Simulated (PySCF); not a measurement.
AlF$_{4}$, charge -1, singlet, geometry from GFN2-xTB (such geometries of metal compounds can be far from the true shape). Base run: DF-SVWN5/6-311++G** in PySCF.

Here is a job for PySCF.
```python
from pyscf import gto, scf, dft
import numpy

mol = gto.Mole()
mol.atom = '''
    Al   -0.000000    0.000000   -0.000000
    F     1.586799   -0.299633   -0.476104
    F     0.000013    0.796178    1.483404
    F    -0.759757    0.962559   -1.153531
    F    -0.827055   -1.459103    0.146232
'''
mol.basis = '6-311++g**'
mol.charge = -1
mol.spin = 0
mol.verbose = 4
mol.build()
print('smallest overlap eigenvalue', numpy.linalg.eigvalsh(mol.intor('int1e_ovlp'))[0])

mf = dft.RKS(mol)
mf.xc = 'lda,vwn'
mf = mf.density_fit(auxbasis='def2-universal-jkfit')
mf.kernel()
```

Each row names what was changed in the base input (with any setting that the change needs). The remove_linear_dep_ rows call `scf.addons.remove_linear_dep_` with both `threshold` and `lindep` set to the value shown.

```csv
change,ΔE vs base (mEh),basis functions,orbitals kept,SCF cycles,outcome
base,0.000,118,118,9,converged
remove_linear_dep_ threshold = 1e-5,0.000,118,118,9,converged
remove_linear_dep_ threshold = 1e-6,0.000,118,118,9,converged
remove_linear_dep_ threshold = 1e-2,-,118,-,50,not converged
remove_linear_dep_ threshold = 1e-8,0.000,118,118,9,converged
cart = on,?,?,?,9,converged
remove_linear_dep_ threshold = 1e-4,0.000,118,118,9,converged
remove_linear_dep_ threshold = 1e-3,-,118,-,50,not converged
uncontracted = on (with mol.basis = 'unc-6-311++g**'),?,?,?,10,converged
```

Q: Some entries are withheld; supply them.

A: 
- cart = on, ΔE vs base (mEh): -10.163
- cart = on, basis functions: 123
- cart = on, orbitals kept: 123
- uncontracted = on (with mol.basis = 'unc-6-311++g**'), ΔE vs base (mEh): -19.565
- uncontracted = on (with mol.basis = 'unc-6-311++g**'), basis functions: 188
- uncontracted = on (with mol.basis = 'unc-6-311++g**'), orbitals kept: 188
